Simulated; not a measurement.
Calculated with an electronic-structure code (gas phase, PBE0-D4/def2-TZVP geometries, no zero-point term in ΔE). CBS: MP2 limit from def2 TZ/QZ plus the TZ coupled-cluster correction, frozen cores. DFT in def2-TZVPP. B3LYP here is the variant with VWN-RPA as its local correlation; programs differ in this. One conformer a species, not always the lowest.

`B[SiH](F)C=C` + `B[SiH2]O[SiH2]F` → `C=C[SiH](F)[SiH2]F` + `BO[SiH2]B`  (redistribution)

```csv
level,ΔE (kJ/mol),difference from CCSD(T)/CBS
PBE-D4,-34.7,-19.8
r2SCAN-D4,-20.1,-5.2
PBE0-D4,-26.7,-11.8
ωB97X-V,-19.1,-4.2
ωB97M-V,-17.8,-2.9
PBE0,-27.3,-12.4
B3LYP,-23.7,-8.8
HF/def2-TZVPP,-3.2,11.7
MP2/def2-TZVPP,-14.0,0.9
SCS-MP2/def2-TZVPP,-12.2,2.7
CCSD(T)/def2-TZVPP,-15.4,-0.5
MP2/def2-QZVPP,-13.3,1.6
SCS-MP2/def2-QZVPP,-11.6,3.3
HF/CBS(def2),-1.8,13.1
MP2/CBS(def2),-13.5,1.4
CCSD/CBS(def2),-11.7,3.2
CCSD(T)/CBS,-14.9,0
```

Largest T1 diagnostic among the species: 0.013.

In def2-TZVPP, CCSD(T) changes the Hartree–Fock value by −12.2 kJ/mol (the triples alone add −3.2 kJ/mol) and MP2 changes it by −10.8 kJ/mol. From PBE to PBE0 (25 % exact exchange), in def2-TZVPP and without D4, ΔE moves by +8.1 kJ/mol.

CCSD(T)/CBS has its own doubt, a few kJ/mol and more with outer-core shells, so smaller differences from it don't rank the levels.

Wall-clock times of runs on species here (10 to 12 atoms): PBE-D4/def2-TZVPP single point (4 runs), 2.3 to 3 s each on 2 to 4 threads, plus one NVIDIA H100 GPU for one of the runs; PBE0-D4/def2-TZVP vibrational analysis, 2.2 min on 2 threads. They ran on various AMD EPYC and Arm Neoverse processors. The hosts and some GPUs were shared with other jobs. The program was a development build.
